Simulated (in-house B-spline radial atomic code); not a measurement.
How numerical settings move a run on Am²⁺, [Rn] 5f7. Computed with a B-spline radial code for spherical atoms: Dirac-Kohn-Sham PBE, spherical fractional occupations, Fermi nucleus of rms radius 5.9048 fm.

Command:
```bash
python run_scf.py task.json out
```
Settings of the sound reference run:
```
Z                95
electrons        93
configuration    [Rn] 5f7
hamiltonian      dirac
method           pbe,pbe
spin_polarised   False
nucleus          fermi
rms_radius       5.9048
mass_number      243
atomic_mass      243.0614
speed_of_light   137.036
knot_spacing     0.22
spline_order     8
gauss_points     12
box_radius       22.22
max_iterations   70
damping          0.5
damped_steps     3
diis_vectors     10
tolerance        1e-08
start            Thomas-Fermi
```

Cost of the run: 2.4 s on 1 thread of Arm Neoverse N1, with other jobs on the host.

It converges in 10 iterations to -30495.371123 hartree, with 5f7/2 at -15.4014 eV. The other runs change the listed settings, some to values that make no sense; their results aren't properties of the atom or ion. Radii are in bohr (the nuclear one in fm), a minus after a letter asks for a j subshell, and «unchanged» means within 1e-8 hartree. The run stops when the residual is below 10 × tolerance × max(1, Z/10), or a noise floor if that is larger, and the energy moves by less than 1e-8 × √|E| hartree; so very loose and very tight tolerances often act alike.

| changed settings | outcome |
| --- | --- |
| gauss_points = 5 | converged in 10 iterations, energy -4.44e-06 hartree from the reference, 5f7/2 level -3.6e-07 eV |
| electrons = 96, configuration = [Rn] 5f7 7s3, max_iterations = 100 | stopped with error: shell 7s holds at most 2 electrons |
| electrons = 94, configuration = [Rn] 5f7 7s-1, max_iterations = 60 | stopped with error: j subshells need the Dirac Hamiltonian and l > 0 |
| spline_order = 4, max_iterations = 8, damped_steps = 30, tolerance = 1e-13 | not converged after 8 iterations, last residual 9.6e-04, last energy +2.94e-02 hartree from the reference |
| max_iterations = 60, damped_steps = 1, tolerance = 0.001 | converged in 8 iterations, energy +3.15e-07 hartree from the reference, 5f7/2 level +1.0e-02 eV |
| knot_spacing = 1, spline_order = 6, max_iterations = 50, damping = 0.8, damped_steps = 8 | converged in 14 iterations, energy +1.29e+03 hartree from the reference, 5f7/2 level -1.5e+02 eV (the program warns: 5f7/2 reaches the box edge; 3s1/2 reaches the box edge) |
| gauss_points = 6 | converged in 10 iterations, energy +1.96e-07 hartree from the reference, 5f7/2 level -3.9e-07 eV |
| damping = 0.8 | converged in 12 iterations, energy unchanged |
| diis_vectors = 4 | converged in 11 iterations, energy unchanged, 5f7/2 level +2.7e-06 eV |
| damping = 0 | converged in 12 iterations, energy unchanged, 5f7/2 level +2.1e-05 eV |
| max_iterations = 60, diis_vectors = 2, tolerance = 1e-13 | converged in 21 iterations, energy unchanged, 5f7/2 level -8.4e-06 eV |
| diis_vectors = 2 | converged in 18 iterations, energy unchanged, 5f7/2 level -1.1e-05 eV |
| diis_vectors = 1 | not converged after 70 iterations, last residual 6.7e+00, last energy +5.22e+02 hartree from the reference |
| gauss_points = 3 | converged in 10 iterations, energy +3.00e-02 hartree from the reference, 5f7/2 level -3.5e-05 eV |

Problem. What happens with damping = 0.95?

Solution. Converged in 12 iterations, energy unchanged, 5f7/2 level -1.6e-05 eV.

Problem. What happens with damping = 0.2?

Solution. Converged in 12 iterations, energy unchanged, 5f7/2 level -1.9e-05 eV.

Problem. What happens with gauss_points = 16?

Solution. Converged in 10 iterations, energy unchanged.

Problem. What happens with method = tpss,tpss?

Solution. Stopped with error: meta-GGAs are not served with the Dirac Hamiltonian.
